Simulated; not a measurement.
Results of a calculation; reference values are marked as such.
The mean radii <r> (bohr) of the occupied orbitals of an atom or ion are listed with their occupations. Code: a radial shooting solver on a logarithmic mesh with Libxc functionals. Model: scalar-relativistic Kohn-Sham, SCAN, spin-polarised, spherical densities, finite nucleus; meta-GGA in the generalised Kohn-Sham scheme; Fermi nuclear charge, rms radius of each element as measured or else 0.836 A^(1/3) + 0.57 fm.

| orbital | occ. | <r> |
|---|---|---|
| 1s up | 1 | 0.01366 |
| 1s down | 1 | 0.01366 |
| 2s up | 1 | 0.05725 |
| 2s down | 1 | 0.05725 |
| 2p up | 3 | 0.05333 |
| 2p down | 3 | 0.05333 |
| 3s up | 1 | 0.1459 |
| 3s down | 1 | 0.1459 |
| 3p up | 3 | 0.1494 |
| 3p down | 3 | 0.1493 |
| 3d up | 5 | 0.1354 |
| 3d down | 5 | 0.1354 |
| 4s up | 1 | 0.2926 |
| 4s down | 1 | 0.2927 |
| 4p up | 3 | 0.3058 |
| 4p down | 3 | 0.3059 |
| 4d up | 1 | 0.3028 |

Name the element and its charge. Open shells, if any, are filled with parallel spins first.

Answer. Z = 92, uranium, charge +55: U55+ in [Kr] 4d1. The 1s radius gives Z: for a bare nucleus <r> = (2 gamma + 1)/(2Z) with gamma = sqrt(1 - (Z/c)^2), 0.01349 bohr for Z = 92, and screening makes it slightly larger (0.01366 here). The occupations add up to 37, and the charge is Z minus that.

Time and hardware: the calculation behind this took 0.25 s of wall time on one thread (processor not recorded).
